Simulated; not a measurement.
All-electron atom: Sr+ in [Ar] 3d10 4s1.75 4p6 5s1 5p0.25 (fractional occupations, a model configuration). All-electron calculation, Dirac Kohn-Sham, LDA (Slater exchange, Perdew-Wang correlation), spin-unpolarised, spherical densities, finite nucleus; open shells fill j = l - 1/2 first; Fermi nuclear charge, rms radius 4.224 fm. Program: a radial shooting solver on a logarithmic mesh with Libxc functionals.

Normalised radial functions P(r) = r R(r) (large component), r in bohr:

r          3d3/2    4s1/2    4p3/2
0.002069  0.0000   0.0495   0.0009
0.002782  0.0000   0.0640   0.0017
0.00374   0.0001   0.0818   0.0029
0.005029  0.0002   0.1031   0.0051
0.006761  0.0004   0.1275   0.0090
0.00909   0.0008   0.1534   0.0154
0.01222   0.0019   0.1773   0.0261
0.01643   0.0042   0.1933   0.0432
0.02209   0.0094   0.1918   0.0697
0.0297    0.0204   0.1604   0.1082
0.03993   0.0434   0.0868   0.1594
0.05369   0.0888  -0.0326   0.2182
0.07218   0.1736  -0.1800   0.2684
0.09705   0.3194  -0.3023   0.2787
0.1305    0.5442  -0.3153   0.2083
0.1754    0.8425  -0.1472   0.0316
0.2358    1.1589   0.1755  -0.2178
0.3171    1.3827   0.4685  -0.4190
0.4263    1.3962   0.4697  -0.4093
0.5732    1.1651   0.0692  -0.1109
0.7706    0.7800  -0.5312   0.3687
1.036     0.4006  -0.9434   0.7770
1.393     0.1479  -0.9271   0.8926
1.873     0.0358  -0.5954   0.7007
2.518     0.0050  -0.2501   0.3858
3.385     0.0003  -0.0647   0.1441
4.551     0.0000  -0.0092   0.0336
6.119     0.0000  -0.0006   0.0042
8.227     0.0000  0.0000   0.0002
11.06     0.0000  0.0000   0.0000
14.87     0.0000  0.0000   0.0000

3d3/2: eigenvalue -138.15 eV, 0 radial nodes, <r> = 0.496 bohr, 90 % of the charge inside 0.805 bohr. 4s1/2: eigenvalue -49.179 eV, 3 radial nodes at r = 0.0500, 0.203, 0.594 bohr, <r> = 1.35 bohr, 90 % of the charge inside 1.98 bohr. 4p3/2: eigenvalue -30.519 eV, 2 radial nodes at r = 0.183, 0.617 bohr, <r> = 1.56 bohr, 90 % of the charge inside 2.33 bohr.

Run time: the run behind this needed 0.19 s on one thread of Arm Neoverse N1. The host was shared, so the time is rough.
